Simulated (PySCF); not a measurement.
Here is a job for PySCF.
```python
from pyscf import gto, scf, dft

mol = gto.M(
    atom='''
B     0.002713    0.144076    0.007331
H    -1.049928   -0.341529    0.000979
H     1.036363   -0.378852   -0.037633
''',
    basis='cc-pvtz',
    charge=0,
    spin=1,
    verbose=4,
)

mf = dft.UKS(mol)
mf.xc = 'pbe'
mf.kernel()
```

Task: What does this run give for the <S^2>, number of basis functions, nuclear repulsion energy, Mulliken (on the basis functions themselves) charges in atom order?

Result: 
```json
{
 "<S^2>": "0.752",
 "number_of_basis_functions": "58",
 "nuclear_repulsion_energy": "4.8183 Eh",
 "Mulliken (on the basis functions themselves) charges in atom order": "B1 -0.12, H2 0.06, H3 0.06"
}
```

These values belong to the state on which the SCF converged, which isn't shown to be the lowest.
